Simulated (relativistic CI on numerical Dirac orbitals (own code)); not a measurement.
# Cn98+: q coefficients and field-shift factors

Calculated at this level of theory: Dirac-Coulomb-Breit CI, KLI orbitals optimised for each configuration, derivatives by finite differences, unscaled Slater integrals, QED left out (own radial code, finite nucleus).

Configurations in the expansion (outside the closed core [Ne]): 3s²3p², 3s²3p3d, 3s3p³, 3s²3d², 3p⁴, 3s3p²3d, 3p²3d², 3s3p3d². Levels of other configurations are missing.

With x = (α/α₀)² − 1 an excitation energy changes as ω = ω₀ + qx; K = 2q/ω₀ is the relative enhancement. Terms are leading LS components, so labels can repeat. The field-shift factor is F = δν/δ⟨r²⟩ for the transition from the lowest level.

Lowest level 3s²3p² ³P0.

```tsv
Level	ω₀ (cm⁻¹)	q (cm⁻¹)	K	F (GHz/fm²)
3s²3p² ³P1	24083554	4.304e+07	3.57	-81100
3s²3p² ¹D2	24186901	4.298e+07	3.55	-81200
3s3p³ ³P°2	26903152	4.324e+07	3.21	-344000
3s²3p3d ³F°2	27131627	4.329e+07	3.19	-98100
3s3p³ ¹P°1	27160103	4.328e+07	3.19	-259000
3s²3p3d ³D°1	27951767	4.348e+07	3.11	-185000
3s3p²3d ³D1	30025055	4.357e+07	2.9	-362000
3s3p²3d ³D2	30138949	4.36e+07	2.89	-363000
3s²3p3d ³P°2	31796978	4.806e+07	3.02	-79900
3s²3p3d ³F°3	31838528	4.807e+07	3.02	-78700
3s3p²3d ³D3	34630320	4.828e+07	2.79	-361000
3s3p²3d ³D2	34848943	4.838e+07	2.78	-362000
3s²3p² ³P2	48427445	8.626e+07	3.56	-166000
```

At this charge energies of transitions that change n are usually good to better than 1 %, and those within a shell (Δn = 0) to a few per cent.
